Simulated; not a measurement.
Bk II, 96 electrons, occupied as [Rn] 5f8.5 7s1 7p0.5 (fractional occupations, a model configuration). Method: scalar-relativistic Kohn-Sham, PBEsol, spin-polarised, spherical densities, finite nucleus; open shells are filled with parallel spins first (spin-orbit coupling, left out, can overturn this in heavy ions); Fermi nuclear charge, rms radius 5.82 fm (estimated from 0.836 A^(1/3) + 0.57 fm); computed with a radial shooting solver on a logarithmic mesh with Libxc functionals.

Normalised radial functions P(r) = r R(r), r in bohr:

```
   r/bohr * 6s down, o 6p down (the largest magnitude, 1.04, reaches the edge; | marks zero, & curves that meet)
0.0008415                             o *
 0.001371                             o *
 0.002233                             o  *
 0.003638                             |o  *
 0.005927                             |o  *
 0.009733                             | &
  0.01586                            *|  o
  0.02583                        *    |   o
  0.04208                         *   |  o
  0.06854                          o  |  *
   0.1117                       o     |      *
   0.1819                      *      |   o
   0.2963                        *    |     o
   0.4827                  o          |              *
   0.7864                    *       o|
    1.291  *                          |                      o
    2.104                  *          |                o
    3.427                            *|   o
    5.583                             &
    9.095                             &
    14.82                             &
```

6s down: eigenvalue -62.296 eV, 5 radial nodes at r = 0.0139, 0.0581, 0.150, 0.327, 0.702 bohr, <r> = 1.33 bohr, 90 % of the charge inside 1.89 bohr. 6p down: eigenvalue -31.699 eV, 4 radial nodes at r = 0.0554, 0.157, 0.359, 0.802 bohr, <r> = 1.67 bohr, 90 % of the charge inside 2.42 bohr.

The run behind this took 0.37 s of wall time on one thread (processor not recorded).
